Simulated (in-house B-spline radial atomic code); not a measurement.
**Two electrons outside the [Xe] 4f14 core: the meitnerium ion Mt³⁹⁺**

Computed with an all-electron radial atomic-structure program (B-spline basis): configuration interaction (CI) of the two valence electrons in the field of the frozen Dirac-Fock core, alone and with many-body perturbation theory for the core (screened one- and two-electron correlation potentials), Breit and QED terms; no-pair Dirac Hamiltonian, finite nucleus. Labels give the configuration (outer n counted up each series) and the leading LS term, or the jj pair where no LS term holds 70 %.

The configuration is carried over from the isoelectronic series.

Command:
```bash
python run_mb.py task.json out
```
Settings (nuclear radius in fm, box in bohr, cutoff in hartree):
```
basis_form          3
Z                   109
core_configuration  [Xe] 4f14
rms_radius          6.01962
mass_number         277
speed_of_light      137.036
box_radius          2.195
lmax                6
intervals           55
virtual_cutoff      23762.0
```

Cost of the run: 48 s on 1 thread of AMD EPYC 9R45, with other jobs on the host.

Excitation energies (eV):

```tsv
level	purity of the LS term	CI alone	CI + MBPT + Breit + QED
5d2 3F2	0.713	0	0
5d2 (3/2,3/2)0	0.669 (3P)	6.894	6.8946
5d2 3F3	0.998	?	?
5d2 (3/2,5/2)2	0.499 (3P)	37.057	36.901
5d2 3P1	0.998	38.199	37.999
5d2 1G4	0.739	38.597	38.236
5d2 3F4	0.741	70.531	70.249
5d2 (5/2,5/2)2	0.476 (1D)	?	?
5d2 (5/2,5/2)0	0.668 (1S)	79.672	79.755
```

(1) Where does 5d2 (5/2,5/2)2 lie?

(2) Where does 5d2 3F3 lie?

(3) What is the first ionisation energy?

Answers

(1) 72.821 eV in CI alone and 72.629 eV with all corrections.

(2) 33.977 eV in CI alone and 33.883 eV with all corrections.

(3) 1399 eV to the 5d3/2 state of the next ion (1396.7 eV from CI alone). NIST lists 1397 ± 4 eV (tabulated theory).
